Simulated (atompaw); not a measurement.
Pseudopotential generation for bromine (Br): PAW (atompaw), PBEsol, scalar-relativistic.

The input file (atompaw 4.2.0.5):

```
Br 35
GGA-PBESOL scalarrelativistic loggrid 1500 logderivrange -3 5 201
4 4 3 0 0 0
4 1 5
0 0 0
c
c
c
v
c
c
v
c
1
1.60 1.45 1.40 1.45
y
-1.15
n
y
0.1
n
modrrkj vanderbiltortho besselshape
2 1 troulliermartins
1.60
1.25
1.60
1.60
PWSCFOUT
UPFDX 0.0125d0 UPFXMIN -7.d0 UPFZMESH 35.d0
END
```

Command:

```bash
atompaw < Br.input > Br.log
```

Resulting log (summary file):

```
[... start of the log left out ...]
   4  1      5.0000000E+00 -5.7735084E-01

 Total energy
   Total                    :    -5209.37859414417835
   Valence                  :     -200.74253034630013

 PAW parameters:
       lmax =            1
         rc =    1.6060328437860341
        irc =         1039
   rc_shape =    1.4506639161843333
    rc_vloc =    1.4022887205950398
    rc_core =    1.4506639161843333
   Vloc: Norm-conserving Troullier-Martins with l= 2;e=   1.0000E+00
   Projector type: modified RKKJ projectors + Vanderbilt ortho.
   Bessel compensation charge shape zeroed at   1.4507E+00

 Number of basis functions     4
 No.   n  nodes  l      Energy         Cp coeff         Occ
  1    4    3    0   -0.1479812E+01 -0.2475691E+00  0.2000000E+01
  2  999    4    0   -0.1150000E+01  0.3122861E+00  0.0000000E+00
  3    4    2    1   -0.5773508E+00 -0.4906920E+00  0.5000000E+01
  4  999    3    1    0.1000000E+00 -0.7822116E-02  0.0000000E+00

 Eigenvalues of overlap operator (in the basis of projectors):
    1       -4.66881534E+01
    2       -2.16168020E+00
    3        7.47362859E+00
    4        9.33597545E+00

The overlap operator has at least one negative eigenvalue!
It might be not positive definite...
Program is stopping.
This probably means that your projectors are too similar
or that your PAW basis is incomplete.
Advice: try to change your input parameters (f.i. : reference energies).
```

The run stopped because the overlap operator built from these waves and projectors is not positive definite.

The run took about 7.5 s on one core of a shared server CPU.
